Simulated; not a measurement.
Reactions of C3H6N2, SMILES `C#CNCN`.

Program: an electronic-structure code. Geometries: PBE0-D4/def2-TZVP. ΔE: electronic, gas phase. CBS: MP2 limit from def2 TZ/QZ plus the TZ coupled-cluster correction, frozen cores. This one scheme is used for every species. DFT in def2-TZVPP. Each species was taken in one conformer, which may not be the lowest.

```
                                                         reaction  ωB97M-V (eV)  ωB97X-V (eV)  CCSD(T)/CBS(def2) (eV)
                              `C#CNCN` + CH₃NH₂ → `CNCN` + `C#CN`         -0.03         -0.02                   -0.02
                    `C#CNCN` + `[SiH3]Cl` → `NC[SiH2]Cl` + `C#CN`         -0.43         -0.38                   -0.42
                    `C#CNCN` + `COC(=O)O` → `C#COC(=O)OC` + `NCN`          0.83          0.83                    0.81
`C#CNCN` + `CS(=O)(=O)c1ccccc1` → `C#CCS(=O)(=O)c1ccccc1` + `NCN`         -0.12         -0.10                   -0.19
```

Largest T1 diagnostic: 0.014, for `C#COC(=O)OC`.

Wall-clock times of runs on species here: PBE0-D4/def2-TZVP vibrational analysis (8 runs), 13 s to 2.9 min each. They ran on 2 to 4 threads of various AMD EPYC, Arm Neoverse and Intel Xeon processors (where recorded). Some shared hosts; development build.
